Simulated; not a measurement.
The input (input.yaml):

```yaml
crystal:
  periodic: [false, false, false]
  atoms:
    - { symbol: Al, position_ang: [-0.6196, -0.6975, -0.2832] }
    - { symbol: Cl, position_ang: [1.3183, 0.4869, -1.552] }
    - { symbol: O, position_ang: [0.0781, -2.0508, 0.2934] }
    - { symbol: O, position_ang: [-1.9907, -0.4819, -1.1353] }
    - { symbol: H, position_ang: [0.5562, 1.4006, 1.2811] }
    - { symbol: F, position_ang: [-0.4453, 0.7471, 1.2462] }
    - { symbol: H, position_ang: [1.7271, 1.4323, -0.139] }
    - { symbol: F, position_ang: [1.6033, 1.888, 0.962] }
    - { symbol: H, position_ang: [0.5041, -2.6908, 0.8383] }
    - { symbol: H, position_ang: [-2.7314, -0.0341, -1.5115] }
basis:
  gaussian: { orbitals: def2-SVP }
hamiltonian:
  xc: pbe
  dispersion: d4
relax:
  f_tol: 0.15
  max_steps: 25
  restrain:
    - { distance: [0, 5], at: 3.08, k: 30.0 }
    - { distance: [4, 7], at: 2.18, k: 30.0 }
    - { distance: [6, 1], at: 2.63, k: 30.0 }
    - { distance: [0, 1], at: 2.23, k: 30.0 }
    - { distance: [4, 5], at: 0.88, k: 30.0 }
    - { distance: [6, 7], at: 0.88, k: 30.0 }
```

Command:

```bash
$ dft run input.yaml --threads 2 --pin off --max-ram 3072MiB --backend cpu --events-out ev --progress --plain --runs-dir out
```

Hardware: 2 threads of Intel(R) Xeon(R) Platinum 8559C (Emerald Rapids), with other jobs on the host.

**Question.** Roughly how long does this run take, and how much memory?

**Answer.** 29 s, with a peak of 0.17 GiB, for 24 ionic steps.
